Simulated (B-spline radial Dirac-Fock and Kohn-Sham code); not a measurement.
## Lr: N6-O45O45 lines in intermediate coupling

System: the free lawrencium atom in the configuration [Rn] 5f14 6d1 7s2 (an excited configuration).

Method: multi-electron Dirac-Fock with separately optimised hole states, Breit and Lamb-shift corrections added in first order. Computed with an atomic code on a B-spline grid. The two-hole levels come from diagonalising the Coulomb interaction among the jj configurations; intensities are independent-particle Coulomb rates. Kinetic energies are from the vacuum level. Correlation and solid-state effects are left out. Open outer shells are spectators and are not coupled to the holes.

| kinetic energy (eV) | J | leading jj holes (weight) | leading LS term (weight) | intensity (%) |
| --- | --- | --- | --- | --- |
| 292.8 | 0 | O4O4 (0.98) | ¹S0 (0.52) | 1.8 |
| 299.3 | 2 | O4O4 (0.99) | ³F2 (0.59) | 21.0 |
| 313.9 | 4 | O4O5 (0.99) | ¹G4 (0.87) | 50.6 |
| 314.4 | 1 | O4O5 (1.00) | ³P1 (1.00) | 0.0 |
| 315.5 | 2 | O4O5 (0.99) | ³P2 (0.51) | 2.6 |
| 317.9 | 3 | O4O5 (1.00) | ³F3 (1.00) | 9.7 |
| 327.4 | 0 | O5O5 (0.98) | ³P0 (0.52) | 0.3 |
| 332.4 | 2 | O5O5 (1.00) | ¹D2 (0.49) | 8.3 |
| 334.7 | 4 | O5O5 (0.99) | ³F4 (0.87) | 5.6 |

The strongest line, by its leading LS label ¹G4, lies at 313.9 eV. The mean weight of the leading component is 0.99 in jj and 0.71 in LS coupling, so jj labels describe these levels better.
